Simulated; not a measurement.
Reactions of `CCC(C)CC`.

Calculated with an electronic-structure code (gas phase, PBE0-D4/def2-TZVP geometries, no zero-point term in ΔE). CBS: MP2 limit from def2 TZ/QZ plus the TZ coupled-cluster correction, frozen cores. This one scheme is used for every species, atoms too. Functionals use def2-TZVPP. No spin–orbit coupling; open shells (•) take unrestricted orbitals. Spin–orbit coupling would lower the free atoms: a little for C. For Ge outer-core shells are correlated without core-valence functions, so the limit isn't a true one: a few kJ/mol of doubt a bond, and 10 to 20 or more in all where bonds break to atoms. Scalar relativity is left out up to krypton. Each species was taken in one conformer, which may not be the lowest.

| reaction | ωB97X-V (eV) | CCSD/CBS(def2) (eV) |
| --- | --- | --- |
| `CCC(C)CC` → 6 C• + 14 H• | 82.03 | 81.08 |
| `CCC(C)CC` + H₂O → `CCC(O)CC` + CH₄ | 0.14 | 0.25 |
| `CCC(C)CC` + `O[SiH](Cl)Cl` → `CO[SiH](Cl)Cl` + `CCC(C)C` | 0.43 | 0.48 |
| `CCC(C)CC` + `CCCS` → `CCCSC` + `CCCCC` | 0.04 | 0.06 |
| `CCC(C)CC` + `[OH][Al]([F])[F]` → `CC[O][Al]([F])[F]` + `CCCC` | 0.41 | 0.48 |
| `CCC(C)CC` → `CC(C)C(C)C` | -0.05 | -0.05 |
| `CCC(C)CC` + `BN[SiH2]Cl` → `BN(CC)[SiH2]Cl` + `CCCC` | 0.23 | 0.25 |
| `CCC(C)CC` + H₂O → `CCC(C)CO` + CH₄ | 0.26 | 0.36 |
| `CCC(C)CC` + `[OH][Al]([Cl])[Cl]` → `CC[O][Al]([Cl])[Cl]` + `CCCC` | 0.39 | 0.45 |
| `CCC(C)CC` + `C[NH][GeH]([OH])[Cl]` → `C[NH][GeH]([Cl])[O]C` + `CCC(C)C` | 0.48 | 0.54 |

(1) Give the CCSD(T)/CBS values in the same order. (Estimate.)

Largest T1 diagnostic: 0.013, for `[OH][Al]([F])[F]`.

Results:

(1) The program gave: 81.95, 0.26, 0.49, 0.06, 0.51, -0.06, 0.25, 0.37, 0.48, 0.54 eV.

Wall-clock times of runs on species here (3 to 20 atoms): PBE0-D4/def2-TZVPP single point (21 runs), 0.2 to 21 s each on 2 to 4 threads, plus one NVIDIA H100 GPU for 8 of the runs; PBE0-D4/def2-TZVP vibrational analysis (10 runs), 0.8 s to 4.7 min each on 2 to 4 threads. They ran on various AMD EPYC, Arm Neoverse and Intel Xeon processors (where recorded). Some hosts and some GPUs were shared, so the times are rough. The program was a development build.
